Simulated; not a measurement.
Reaction (ligand exchange at the Si–O bond): `FCO[SiH2]Cl` + `N[SiH2]F` → `F[SiH2]N[SiH2]Cl` + `OCF`

Computed with an electronic-structure code on PBE0-D4/def2-TZVP structures; ΔE is electronic, products minus reactants. CCSD(T)/CBS is the MP2 limit (def2-TZVPP, def2-QZVPP) plus CCSD(T) − MP2 in def2-TZVPP, frozen cores. DFT in def2-TZVPP. Each species was taken in one conformer, which may not be the lowest.

`FCO[SiH2]Cl`:

Z-matrix (Å, degrees):
```
C
O 1 1.376
F 1 1.374 2 110.4
H 1 1.095 2 111.4 3 -118.9
H 1 1.092 2 108.3 3 117.9
Si 2 1.643 1 126.6 3 58.8
Cl 6 2.052 2 109.7 1 50.7
H 6 1.474 2 105.4 1 168.2
H 6 1.476 2 112.2 1 -68.5
```

`N[SiH2]F`:

Z-matrix (Å, degrees):
```
Si
F 1 1.605
N 1 1.696 2 114.6
H 1 1.479 2 105.8 3 -119.3
H 1 1.479 2 105.8 3 119.3
H 3 1.006 1 122.0 2 77.5
H 3 1.006 1 122.0 2 -77.5
```

`F[SiH2]N[SiH2]Cl`:

Z-matrix (Å, degrees):
```
Si
N 1 1.713
F 1 1.598 2 112.4
H 1 1.479 2 109.3 3 117.5
H 1 1.478 2 107.9 3 -118.1
Si 2 1.716 1 128.2 3 91.8
H 2 1.012 1 115.8 3 -78.8
Cl 6 2.058 2 112.8 1 -95.8
H 6 1.477 2 107.7 1 22.8
H 6 1.479 2 109.9 1 146.2
```

`OCF`:

Z-matrix (Å, degrees):
```
C
F 1 1.381
O 1 1.370 2 111.1
H 1 1.091 2 107.8 3 -117.4
H 1 1.096 2 106.3 3 123.2
H 3 0.962 1 109.3 2 70.7
```

Task: Is it downhill or uphill in electronic energy at CCSD(T)/CBS, and by how much? (Estimate.)

Result: Computed: Uphill: ΔE = +29.3 kJ/mol.

Task: What do these levels give: LDA (SPW92), ωB97M-V, B2PLYP, HF/def2-TZVPP, MP2/def2-QZVPP, CCSD/CBS(def2)? (An estimate is asked.)

Result: Computed: LDA (SPW92) 28.0, ωB97M-V 30.7, B2PLYP 32.6, HF/def2-TZVPP 37.3, MP2/def2-QZVPP 29.7, CCSD/CBS(def2) 30.6 kJ/mol.

Largest T1 diagnostic among the species: 0.011.

At CCSD(T), def2-SVP lies −4.9 kJ/mol from the extrapolated value and def2-TZVPP −0.6 kJ/mol. In def2-TZVPP, CCSD(T) changes the Hartree–Fock value by −8.5 kJ/mol (the triples alone add −1.2 kJ/mol) and MP2 changes it by −8.1 kJ/mol.

Wall-clock times of runs on species here (6 to 10 atoms): CCSD(T)/def2-SVP single point (4 runs), 0.6 to 3.3 s each; PBE0-D4/def2-TZVPP single point (4 runs), 0.9 to 2.8 s each; wB97M-V/def2-TZVPP single point (4 runs), 3.1 to 10 s each; MP2/def2-QZVPP single point (4 runs), 4.3 to 16 s each; CCSD(T)/def2-TZVPP single point (4 runs), 7.5 s to 2.1 min each; PBE0-D4/def2-TZVP vibrational analysis (4 runs), 24 s to 1.9 min each. They ran on 2 to 4 threads of Arm Neoverse V1 (where recorded). Some hosts were shared, so the times are rough. The program was a development build.
